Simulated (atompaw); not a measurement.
**PBEsol PAW (atompaw) dataset for californium (Cf), scalar-relativistic all-electron reference.**

The input file (atompaw 4.2.0.5):

```
Cf 98
GGA-PBESOL scalarrelativistic loggrid 2001 logderivrange -7 5 301
7 7 6 5 0 0
7 0 0
7 1 0
6 2 0
5 3 10
0 0 0
c
c
c
c
c
v
v
c
c
c
c
v
v
c
c
c
v
c
v
3
2.85 2.60 1.95 1.55
n
n
y
-0.35
n
y
-0.9
n
custom rrkj gramschmidtortho besselshape
bessel
1.90
2.05
2.40
2.50
2.85
2.85
1.80
1.80
PWSCFOUT
UPFDX 0.0125d0 UPFXMIN -7.d0 UPFZMESH 98.d0
END
```

Command:

```bash
atompaw < Cf.input > Cf.log
```

Resulting log (summary file):

```
Completed calculations for Cf (AE)

 Exchange-correlation type: GGA, Perdew-Burke-Ernzerhof modified (PBEsol)

 Radial integration grid is logarithmic
 r0 =   7.1089769E-05 h =   6.9667973E-03   n =      2001 rmax =   8.0000000E+01

 Scalar relativistic calculation

 AEatom converged in  39 iterations
   nz     =  98.00
   delta  =       6.897162861102E-16

 All Electron Orbital energies:
  n  l      occupancy      energy
  1  0      2.0000000E+00 -9.9816810E+03
  2  0      2.0000000E+00 -1.9137225E+03
  3  0      2.0000000E+00 -4.9349131E+02
  4  0      2.0000000E+00 -1.3096378E+02
  5  0      2.0000000E+00 -3.0626678E+01
  6  0      2.0000000E+00 -5.2013634E+00
  7  0      0.0000000E+00 -1.1193320E+00
  2  1      6.0000000E+00 -1.5491547E+03
  3  1      6.0000000E+00 -3.9389982E+02
  4  1      6.0000000E+00 -9.8560247E+01
  5  1      6.0000000E+00 -2.0309513E+01
  6  1      6.0000000E+00 -2.8305644E+00
  7  1      0.0000000E+00 -7.1820449E-01
  3  2      1.0000000E+01 -3.1648276E+02
  4  2      1.0000000E+01 -6.9094630E+01
  5  2      1.0000000E+01 -1.0335595E+01
  6  2      0.0000000E+00 -9.5983160E-01
  4  3      1.4000000E+01 -3.8907601E+01
  5  3      1.0000000E+01 -1.3489033E+00

 Total energy
   Total                    :   -65874.65955384563131

 ---
 Completed calculations for Cf (SC)

 Exchange-correlation type: GGA, Perdew-Burke-Ernzerhof modified (PBEsol)

 Radial integration grid is logarithmic
 r0 =   7.1089769E-05 h =   6.9667973E-03   n =      2001 rmax =   8.0000000E+01

 Scalar relativistic calculation

 SCatom converged in   4 iterations
   nz     =  98.00
   delta  =       4.435034267685E-15

 Valence Electron Orbital energies:
  n  l      occupancy      energy
   6  0      2.0000000E+00 -5.2013634E+00
   7  0      0.0000000E+00 -1.1193320E+00
   6  1      6.0000000E+00 -2.8305644E+00
   7  1      0.0000000E+00 -7.1820450E-01
   6  2      0.0000000E+00 -9.5983160E-01
   5  3      1.0000000E+01 -1.3489033E+00

 Total energy
   Total                    :   -65874.65955380297964
   Valence                  :    -1257.89153715786711

 PAW parameters:
       lmax =            3
         rc =    2.8630101475299337
        irc =         1523
   rc_shape =    2.6151013433178929
    rc_vloc =    1.9516752830073656
    rc_core =    1.5508053804160642
   Vloc: truncated form - Vps(r)=A.sin(qr)/r for r<rc
   Projector type: RRKJ pseudization + Gram-Schmidt ortho.
   Bessel compensation charge shape zeroed at   2.6151E+00

 Number of basis functions     8
 No.   n  nodes  l      Energy         Cp coeff         Occ
  1    6    5    0   -0.5201363E+01  0.1000000E+01  0.2000000E+01
  2    7    6    0   -0.1119332E+01 -0.2322323E+00  0.0000000E+00
  3    6    4    1   -0.2830564E+01  0.1000000E+01  0.6000000E+01
  4    7    5    1   -0.7182045E+00 -0.5055647E+01  0.0000000E+00
  5    6    3    2   -0.9598316E+00  0.1000000E+01  0.0000000E+00
  6  999    4    2   -0.3500000E+00  0.7901187E-01  0.0000000E+00
  7    5    1    3   -0.1348903E+01  0.1000000E+01  0.1000000E+02
  8  999    2    3   -0.9000000E+00  0.8083249E-02  0.0000000E+00

 Eigenvalues of overlap operator (in the basis of projectors):
    1        8.54228987E-02
    2        1.31613657E-01
    3        2.41839670E-01
    4        1.87009716E+00
    5        2.57445714E+00
    6        2.01610018E+01
    7        4.59268755E+01
    8        4.60232249E+01

 Orbital leakage outside PAW augmentation regions
   orb  is_core?  %out_of_sphere
   1 0    T           0.00
   2 0    T           0.00
   3 0    T           0.00
   4 0    T           0.00
   5 0    T           0.00
   6 0    F           0.26
   7 0    F          64.38
   2 1    T           0.00
   3 1    T           0.00
   4 1    T           0.00
   5 1    T           0.00
   6 1    F           3.09
   7 1    F          88.60
   3 2    T           0.00
   4 2    T           0.00
   5 2    T           0.00
   6 2    F          36.44
   4 3    T           0.00
   5 3    F           1.59

 Summary of PAW energies
   Total valence energy     :  -1257.89153820428146
   Smooth energy            :     56.44419786150826
   One center               :  -1314.33573606578966
   Smooth kinetic           :     63.56718084017725
   Vloc energy              :      7.27071816963870
   Smooth exch-corr         :    -22.97559602451311
   One-center xc            :  -1021.68373719739611
```

The run took about 16 s on one core of a shared server CPU.
